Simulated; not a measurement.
Correlation energies from several functionals, in hartree. Species: Sn2+ [Kr] 4d10 5s2; Ga+ [Ar] 3d10 4s2; Bk32+ [Kr] 4d10 4f14 5s2 5p3; Sb3+ [Kr] 4d10 5s2. All-electron calculation, non-relativistic Kohn-Sham, exchange-only B88, spin-polarised, spherical densities, point nucleus. Program: a radial shooting solver on a logarithmic mesh with Libxc functionals. Every spin shell is full or empty, so the densities are truly spherical. Functionals are evaluated on that one density, not self-consistently.

\begin{tabular}{lrrrr}
functional & Sn2+ & Ga+ & Bk32+ & Sb3+ \\ \hline
PW92 & -4.6724 & -2.7128 & -7.8843 & -4.7267 \\
VWN5 & -4.6929 & -2.7255 & -7.9126 & -4.7474 \\
PZ & -4.6709 & -2.7090 & -7.9000 & -4.7256 \\
Chachiyo & -4.6118 & -2.6720 & -7.8215 & -4.6665 \\
PBE & -2.5955 & -1.4298 & -4.3376 & -2.6212 \\
PBEsol & -2.9378 & -1.6398 & -4.8783 & -2.9660 \\
LYP & -2.4748 & -1.4566 & -3.7821 & -2.4950 \\
PW91 & -2.8070 & -1.5540 & -4.7385 & -2.8366 \\
AM05 & -4.3531 & -2.4991 & -7.4483 & -4.4057 \\
OP (B88) & -2.4040 & -1.4029 & -3.7235 & -2.4260 \\
revTPSS & -2.6287 & -1.4571 & -4.3590 & -2.6534 \\
SCAN & -2.5943 & -1.4495 & -4.3777 & -2.6177 \\
r2SCAN & -2.6098 & -1.4590 & -4.3828 & -2.6332 \\
B95 & -3.1777 & -1.7203 & -5.7698 & -3.2226 \\
Tao-Mo & -2.5091 & -1.3650 & -4.2519 & -2.5352 \\
\end{tabular}

Run times: 4 timed runs behind this needed 0.2 to 0.27 s of wall time each, on one thread (processor not recorded).
